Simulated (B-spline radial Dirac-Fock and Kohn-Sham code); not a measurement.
**Characteristic X-ray lines: Es²⁵⁺**

System: the Es²⁵⁺ ion, [Xe] 4f14 5d6.

Method: Dirac-Fock energy differences between relaxed states, corrected for Breit and QED terms. Computed with a radial atomic solver. A line energy is the difference of two single-hole energies; the list is a selection of electric-dipole transitions between resolved j subshells. Correlation and solid-state effects are left out.

```tsv
line	energy (keV)	wavelength (Å)
Kβ2'	137.078	0.090448
Kβ2''	136.721	0.090684
Kβ1	133.130	0.093130
Kβ3	131.831	0.094048
Kα1	118.010	0.10506
Kα2	112.528	0.11018
Lγ4	26.607	0.46598
Lγ3	25.478	0.48664
Lγ2	25.120	0.49356
Lγ1	24.857	0.49879
Lγ5	23.998	0.51665
Lβ3	21.529	0.57589
Lβ1	21.250	0.58345
Lβ4	20.230	0.61287
Lβ7	20.009	0.61966
Lβ2	19.439	0.63780
Lβ15	19.375	0.63991
Lη	18.881	0.65667
Lβ6	18.516	0.66960
Lα1	16.017	0.77407
Lα2	15.769	0.78627
Lℓ	13.399	0.92531
Mγ	4.3196	2.8703
Mβ	4.0747	3.0428
Mα1	3.8433	3.2260
Mα2	3.8260	3.2406
Mζ1	3.0511	4.0636
Mζ2	2.9425	4.2136
```
